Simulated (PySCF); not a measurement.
Cost against size for one kind of job: GIAO PBE0/pcSseg-1 NMR shielding, non-relativistic, gas phase in PySCF 2.14.0, density-fitted response routines; work: shieldings, ring-centre shieldings, charges and field gradients. Hardware: an Arm Neoverse N1 with one thread, shared host. Times come from a shared host and carry two figures at best. Peak memory is the resident size of the whole Python process, interpreter and libraries included.

```
                   species (SMILES)  atoms  electrons  basis functions  SCF cycles  wall time  peak memory
              C#C[C]1=C[CH2][GeH2]1     12         68              156          13       35 s     0.79 GiB
    N#C[C@@]12C[C@@H]1[C@@H]2[SiH3]     14         58              161          14       38 s     0.73 GiB
[BH3-][NH2+]C1([CH2][GeH2][CH3])CC1     24         90              240          11    1.9 min      1.1 GiB
             CC#C[Si@H](P)C1(Br)CC1     19        110              241          13    2.0 min      1.2 GiB
        C#CC1=CS[C@H]([GeH2][F])CC1     19        108              246          13    1.9 min      1.1 GiB
       C#CC1=C[S][GeH2][C@@H](F)CC1     19        108              246          13          ?            ?
```

Q: Estimate the withheld figures.

A: `C#CC1=C[S][GeH2][C@@H](F)CC1`: 2.0 min, 1.1 GiB.
